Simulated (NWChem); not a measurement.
# AlH₄O₃F; SMILES of its parts O.[OH][Al]([OH])[F]

```xyz
9

Al     0.0022     0.2365     0.1278
F      1.4082    -0.0792     0.9846
O     -0.2694     1.8401    -0.4238
H      0.4534     2.4778    -0.3895
O     -1.3932    -0.7443     0.4474
H     -2.2083    -0.3412     0.7663
O      0.4488    -1.0379    -1.3375
H     -0.3342    -1.6181    -1.2257
H      1.2284    -1.5422    -1.0414
```
Atoms are numbered in this order, from 1.

Computed with NWChem. Pople sets run with spherical d functions. Geometry: optimised at B3LYP/6-31G* (spherical d). Static field.

Question: Taking PBE/def2-TZVP as the yardstick, which of these has the fewest basis functions while keeping “isotropic polarisability (bohr³)” within 5 % of it: PBE/def2-SVP; PBE/6-31G*; PBE/aug-cc-pVDZ; PBE/def2-SVPD; PBE/6-31+G*?

Answer: PBE/6-31+G* (a larger set in the list lies outside the tolerance).
```csv
level,basis functions,isotropic polarisability (bohr³),relative time (rough)
PBE/6-31G*,82,31.2,1
PBE/def2-SVP,94,30.5,1
PBE/6-31+G*,102,37.1,2
PBE/def2-SVPD,148,41.9,4
PBE/aug-cc-pVDZ,155,42.3,10
PBE/def2-TZVP,185,37.0,7
```

The yardstick is one finite set, not the basis-set limit.
